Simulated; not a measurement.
Results of a calculation; reference values are marked as such.
Task: Coherent X-ray form factor from a spherical all-electron density. Level of theory: Dirac Kohn-Sham, exchange-only PBE, spin-unpolarised, spherical densities, finite nucleus; Fermi nuclear charge, rms radius of each element as measured or else 0.836 A^(1/3) + 0.57 fm (a radial shooting solver on a logarithmic mesh with Libxc functionals).

sin(theta)/lambda (1/angstrom),f0 (electrons)
0.05,50.945
0.1,50.783
0.15,50.513
0.2,50.138
0.25,49.663
0.3,49.092
0.4,47.682
0.5,45.959
0.6,43.983
0.8,39.531
1,34.839
1.25,29.298
1.5,24.617
2,18.343

The species is in the configuration that NIST lists as its ground one. Which atom or ion scatters so?

Result: The plutonium ion Pu43+, [Kr] 4d10 4f5. Extrapolating in s^2 from the first two rows gives f0(0) = 51.0, near the electron count 51; among species with that count, the fall with angle is slower the higher Z, and the table is that of Z = 94.

Run time: the calculation behind this took 0.16 s of wall time on one thread (processor not recorded).
